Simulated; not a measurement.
A set of 12 reactions (group exchange), with CCSD(T)/CBS values in kJ/mol:

| reaction | ΔE |
| --- | --- |
| `O=CS[SiH2]O` + `C=[CH][AlH][Cl]` → `O[SiH2][AlH][Cl]` + `C=CSC=O` | 122.6 |
| `Cl[Si](Cl)(Cl)[TeH]` + `CC(O)O` → `CC(O)(O)[TeH]` + `Cl[SiH](Cl)Cl` | 101.4 |
| `[CH3][Al]([Cl])[Cl]` + `CCN(C)C` → `CC[N](C)[Al]([Cl])[Cl]` + `CC` | -99.9 |
| `[CH3][AlH][SiH2]Cl` + `CC1CC1` → `CC1(C)CC1` + `[AlH2][SiH2]Cl` | 35.8 |
| `[SiH3][Te]CCl` + `C=C` → `C=C[Te][SiH3]` + `CCl` | -13.5 |
| `C[SiH2]C1C=N1` + `CC=S` → `C[SiH2]CC=S` + `C1=NC1` | -9.4 |
| `C=[C](F)[InH][CH3]` + `COCF` → `CCOCF` + `C=[C](F)[InH2]` | 16.9 |
| `CCCCCCCCCCO` + `CC` → `CCCCCCCCO` + `CCCC` | -2.4 |
| `C[O][W](=[NH])(=[NH])[OH]` + `BCBr` → `BC(C)Br` + `[NH]=[W](=[NH])([OH])[OH]` | -62.2 |
| `C=C=C[SiH2][SiH3]` + `C[S][AlH][F]` → `C[S][Al]([F])[SiH3]` + `C=C=C[SiH3]` | -8.0 |
| `[OH][AlH][SiH3]` + `PS` → `[OH][AlH][SiH2]P` + H₂S | -20.7 |
| `[InH2][CH]1C[SiH2]1` + `C=[CH][GaH2]` → `C=[C]([GaH2])[InH2]` + `C1C[SiH2]1` | 14.3 |

Calculated with an electronic-structure code (gas phase, PBE0-D4/def2-TZVP geometries, no zero-point term in ΔE). CBS: MP2 limit from def2 TZ/QZ plus the TZ coupled-cluster correction, frozen cores. This one scheme is used for every species. DFT in def2-TZVPP. B3LYP here is the variant with VWN-RPA as its local correlation; programs differ in this. Elements past krypton have def2 core potentials. For Br, Ga, In, Te, W outer-core shells are correlated without core-valence functions, which leaves a few kJ/mol of doubt a bond. Scalar relativity is left out up to krypton. Each species was taken in one conformer, which may not be the lowest. Close contacts that the SMILES don't draw, and that count in the energies: Br···B 2.32 Å in `BCBr`; Br···B 2.28 Å in `BC(C)Br`.

(1) Give the mean, mean absolute and largest difference (level minus CCSD(T)/CBS, kJ/mol) for: PBE-D4, PBE0-D4, ωB97X-V, B2PLYP, r2SCAN, B3LYP, HF/def2-TZVPP, MP2/def2-TZVPP, CCSD(T)/def2-TZVPP, MP2/def2-QZVPP, SCS-MP2/def2-QZVPP, HF/CBS(def2), MP2/CBS(def2), CCSD/CBS(def2). (Estimate.)

The largest T1 diagnostic in the set is 0.020, for `[NH]=[W](=[NH])([OH])[OH]` (customary mark 0.02).

CCSD(T)/CBS is a level of theory with its own doubt, and the functionals carry their triple-zeta basis error, so these figures describe this set and don't rank the functionals.

Answers

(1) The calculation gave: 
```tsv
level	mean	mean absolute	largest
PBE-D4	-2.6	4.8	-26.0
PBE0-D4	-1.8	4.0	-16.5
ωB97X-V	-0.4	2.9	-8.1
B2PLYP	-0.4	3.0	6.6
r2SCAN	-1.9	3.9	-10.3
B3LYP	-0.8	5.8	-12.8
HF/def2-TZVPP	0.2	7.1	15.4
MP2/def2-TZVPP	0.2	2.4	8.2
CCSD(T)/def2-TZVPP	-0.9	1.8	-4.7
MP2/def2-QZVPP	0.8	2.7	8.1
SCS-MP2/def2-QZVPP	0.4	2.2	5.6
HF/CBS(def2)	0.3	7.1	16.0
MP2/CBS(def2)	1.2	3.0	8.0
CCSD/CBS(def2)	0.3	1.0	3.6
```

Wall-clock times of runs on species here (3 to 33 atoms): PBE-D4/def2-TZVPP single point (47 runs), 0.2 to 15 s each on 2 to 10 threads, plus one NVIDIA H100 GPU for 3 of the runs; CCSD(T)/def2-QZVPP single point (7 runs), 6.5 s to 4.8 min each on 2 threads, plus one NVIDIA H100 GPU for 3 of the runs; PBE0-D4/def2-TZVP relaxation (47 runs), 0.6 s to 7.7 min each on 2 to 10 threads, plus one NVIDIA H100 GPU for 4 of the runs; PBE0-D4/def2-TZVP vibrational analysis (39 runs), 2.9 s to 6.4 min each on 2 to 4 threads, plus one NVIDIA H100 GPU for one of the runs. They ran on various AMD EPYC, Arm Neoverse and Intel Xeon processors (where recorded). Some hosts and some GPUs were shared with other jobs. The program was a development build.
